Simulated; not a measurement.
Computed with an electronic-structure code on PBE0-D4/def2-TZVP structures; ΔE is electronic, products minus reactants. CBS: MP2 limit from def2 TZ/QZ plus the TZ coupled-cluster correction, frozen cores. This one scheme is used for every species. DFT in def2-TZVPP. For Ge outer-core shells are correlated without core-valence functions, which leaves a few kJ/mol of doubt a bond. Scalar relativity is left out up to krypton. One conformer a species, not always the lowest.

Reaction (ligand exchange at a Ge–O bond): `[CH3][Ge]([OH])([F])[Cl]` + NH₃ → `[CH3][Ge]([NH2])([F])[Cl]` + H₂O

```
             level  ΔE (kJ/mol)
           ωB97X-V         29.0
            revPBE         29.4
           r2SCAN0         28.2
SCS-MP2/def2-QZVPP         26.7
```

What does CCSD(T)/CBS give? (Estimate.)

The program gave: +24.1 kJ/mol. The listed levels differ from it by 4.9, 5.3, 4.1, 2.6 kJ/mol.

Largest T1 diagnostic among the species: 0.011.

Leaving LDA and LC-ωPBE aside and taking each functional with its dispersion term where it has one, the values, not all of them listed here, spread over 8.8 kJ/mol, from HSE06-D4 to B97M-V. LDA lies −3.3 kJ/mol from PBE without D4. In def2-TZVPP, CCSD(T) changes the Hartree–Fock value by −5.5 kJ/mol (the triples alone add −0.1 kJ/mol) and MP2 changes it by −6.3 kJ/mol.

CCSD(T)/CBS has its own doubt, a few kJ/mol and more with outer-core shells, so smaller differences from it don't rank the levels.

Wall-clock times of runs on species here (3 to 10 atoms): PBE0-D4/def2-TZVPP single point (4 runs), 0.2 to 12 s each on 2 to 4 threads; PBE0-D4/def2-TZVP vibrational analysis (4 runs), 0.8 s to 5 min each on 2 to 4 threads, plus one NVIDIA H100 GPU for one of the runs. The processor was AMD EPYC 7R13 (where recorded). Some hosts and some GPUs were shared, so the times are rough. The program was a development build.
